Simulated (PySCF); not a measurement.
Precursor series metal swap MX4 CH3. Isolated molecules, 0 K electronic values unless said otherwise. One relaxed conformer stands for each flexible species; it need not be the lowest.

These are B3LYP-D3(BJ)/def2-TZVP // TPSS-D3(BJ)/def2-SVP (PySCF) values and carry that method's errors. All candidates: neutral, multiplicity 1. B3LYP has the VWN-RPA correlation part, as in Gaussian. 

- HOMO = -7.16 eV
- dipole moment = 0.00 D
- HOMO–LUMO gap = 6.49 eV

**Question.** Say which member has these values.
A. [Zr(CH3)4]
B. [Hf(CH3)4]
C. [Nb(=O)(CH3)3]
D. [Ta(=O)(CH3)3]

**Answer.** B, [Hf(CH3)4]. The others give [Zr(CH3)4]: -7.19 eV, 0.00 D, 6.11 eV; [Ta(=O)(CH3)3]: -7.88 eV, 3.25 D, 6.26 eV; [Nb(=O)(CH3)3]: -7.85 eV, 2.94 D, 5.91 eV
